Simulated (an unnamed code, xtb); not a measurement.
Final energies of Ti(O)2 (drawn as [O]=[Ti]=[O]), multiplicity 1 in kcal/mol relative to the start "every atom displaced at random, sigma 0.10 A", each level at its own relaxed geometry (xtb for GFN2-xTB, else the unnamed code in def2-TZVP; the unnamed code runs restricted). An optimiser finds the nearest stationary point, so a lower structure may exist.

The structure taken as zero, at r2SCAN/def2-TZVP:

```xyz
3

Ti     0.3346    -0.3988     0.3365
O      0.8854     0.3843    -0.9957
O     -1.2199     0.0145     0.6592
```
Charge 0, spin multiplicity 1.

```tsv
start	ends at r2SCAN as	GFN2-xTB	r2SCAN
every atom displaced at random, sigma 0.10 A	same bonds (C2v)	0.0	0.0
positions of Ti1 and O3 exchanged	formed O–O (bonds: 1 O–O, 2 O–Ti) (C2v)	52.3	108.3
```
